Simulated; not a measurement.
NbSe(SMe)3 (C₃H₉NbS₃Se). Charge 0, multiplicity 3. Geometry PBE-D4/def2-SVP, that of the neutral singlet; atoms count from 1.

Cartesian coordinates in Å:
```
Nb -0.292 -0.182 -0.153
Se 1.488 0.895 0.829
S -1.891 -0.747 1.477
C -1.884 0.589 2.744
H -0.910 0.601 3.269
H -2.699 0.365 3.458
H -2.066 1.572 2.273
S 0.445 -2.143 -1.221
C 1.844 -2.825 -0.235
H 2.697 -2.121 -0.260
H 2.131 -3.788 -0.700
H 1.533 -2.998 0.812
S -1.298 1.226 -1.746
C 0.035 2.236 -2.517
H 0.490 2.897 -1.756
H -0.435 2.840 -3.316
H 0.811 1.583 -2.957
```

In the def2 sets Nb takes a core potential; there is no spin–orbit coupling. At PBE0-D4/def2-SVP a singlet of charge 0 lies 2.56 eV below the triplet at the same geometry.

Estimate the Mulliken populations from the PBE0/def2-SVP orbitals of the program.


| atom | charge (e) | spin (α − β) | d electrons |
| --- | --- | --- | --- |
| Nb1 | 0.35 | 0.90 | 3.62 |
| Se2 | -0.09 | 0.91 | – |
| S3 | -0.24 | 0.07 | – |
| C4 | -0.17 | 0.00 | – |
| H5 | 0.11 | 0.00 | – |
| H6 | 0.10 | 0.00 | – |
| H7 | 0.11 | 0.00 | – |
| S8 | -0.21 | 0.00 | – |
| C9 | -0.18 | 0.04 | – |
| H10 | 0.11 | 0.00 | – |
| H11 | 0.10 | 0.01 | – |
| H12 | 0.11 | 0.00 | – |
| S13 | -0.23 | 0.05 | – |
| C14 | -0.17 | 0.02 | – |
| H15 | 0.11 | 0.00 | – |
| H16 | 0.09 | 0.00 | – |
| H17 | 0.11 | 0.00 | – |
Mulliken values depend strongly on the basis.

Where does the spin sit?

Summed by element: Nb 0.90, Se 0.91, S 0.12, C 0.05, H 0.02, of 2 unpaired in all. Largest on single atoms: Se2 0.91, Nb1 0.90, S3 0.07.

And the Mayer bond orders between heavy atoms (over 0.3)?

Nb1–Se2 1.48 (2.30 Å); Nb1–S3 1.25 (2.35 Å); Nb1–S8 1.32 (2.35 Å); Nb1–S13 1.28 (2.35 Å); S3–C4 0.98 (1.84 Å); S8–C9 0.96 (1.84 Å); S13–C14 0.97 (1.84 Å).
